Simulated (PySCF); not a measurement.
ClH2MgN. Atoms are numbered in the order given.

```xyz
5

Mg     0.0000     0.0000     0.5019
Cl     0.0000     0.0000    -1.6844
N      0.0000     0.0000     2.3788
H      0.0000    -0.8111     2.9807
H      0.0000     0.8111     2.9807
```

Coordinates come from a r2SCAN-D4/def2-TZVP optimisation. Other conformers were not sampled.

Calculation: PySCF with PBE/def2-TZVPD.

Mulliken values depend strongly on the basis, most of all with diffuse functions as here. ESP charges are fitted to the potential on shells at 1.4 to 2.0 van der Waals radii. Atomic charges (e):

```csv
atom,IAO,meta-Löwdin,ESP fit,Mulliken
Mg1,1.58,1.46,1.08,0.62
Cl2,-0.80,-0.77,-0.50,-0.41
N3,-1.28,-1.09,-1.45,-0.44
H4,0.25,0.20,0.43,0.12
H5,0.25,0.20,0.43,0.12
```
